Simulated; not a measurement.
Kinetic energies: the exact non-interacting value of the Kohn-Sham orbitals and orbital-free approximations, as 100 (|E| - |E exact|)/|E exact|, negative where the magnitude is too small. Species: At2+ [Hg] 6p3; Tl3+ [Xe] 4f14 5d10; Cr [Ar] 3d5 4s1. Method: non-relativistic Kohn-Sham, exchange-only PBE, spin-polarised, spherical densities, point nucleus; computed with a radial shooting solver on a logarithmic mesh with Libxc functionals. Every spin shell is full or empty, so the densities are truly spherical. Functionals are evaluated on that one density, not self-consistently.

| functional | At2+ | Tl3+ | Cr |
|---|---|---|---|
| exact (hartree) | 21264.5 | 18958.8 | 1043.25 |
| Thomas-Fermi | -4.51 | -4.60 | -6.71 |
| von Weizsacker | -65.31 | -64.74 | -46.58 |
| TF + vW | +30.17 | +30.66 | +46.71 |
| TF + vW/5 | +2.42 | +2.45 | +3.97 |
| LC94 | +0.04 | +0.02 | -0.03 |
| APBEK | +0.06 | +0.05 | +0.08 |
| Thakkar | -0.78 | -0.78 | -0.38 |
| Pearson | -0.81 | -0.83 | -1.37 |
| LKT | +15.56 | +15.84 | +25.84 |
| DePristo-Kress | -0.19 | -0.20 | -0.09 |
| Ernzerhof | -0.46 | -0.47 | -0.31 |

Time and hardware: 3 timed runs behind this needed 0.19 to 0.34 s of wall time each, on one thread (processor not recorded).
